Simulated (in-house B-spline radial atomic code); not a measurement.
Orbital energies and mean radii along the 17-electron series, configuration [Ne] 3s2 3p5. The effective charge is n√(-2ε), a non-relativistic measure. Computed with an all-electron radial atomic-structure program (B-spline basis): Dirac-Hartree-Fock, average of the configuration, finite nuclei.

For ions that NIST doesn't list, the configuration is carried over from the isoelectronic series.

| ion | Z | energy of 3p1/2 (Eh) | mean radius of 3p1/2 (bohr) | energy of 2p3/2 (Eh) | mean radius of 2p3/2 (bohr) | effective charge of 3p1/2 |
| --- | --- | --- | --- | --- | --- | --- |
| Hs91+ | 108 | -620.49 | 0.099967 | -1251.75 | 0.045968 | 105.68 |
| Mt92+ | 109 | -636.88 | 0.09835 | -1277.89 | 0.045476 | 107.07 |
| Ds93+ | 110 | -653.66 | 0.096752 | -1304.31 | 0.044994 | 108.47 |
| Rg94+ | 111 | -670.84 | 0.095171 | -1331.02 | 0.04452 | 109.89 |
| Cn95+ | 112 | -688.44 | 0.093607 | -1358.02 | 0.044055 | 111.32 |

(1) How does the screening of 3p1/2 change?

Answers

(1) Z less the effective charge goes from 2.32 at Z = 108 to 0.68 at Z = 112.

Cost: 5 timed runs behind this took 0.33 to 0.47 s of wall time each (median 0.4 s), on one thread (processor not recorded).
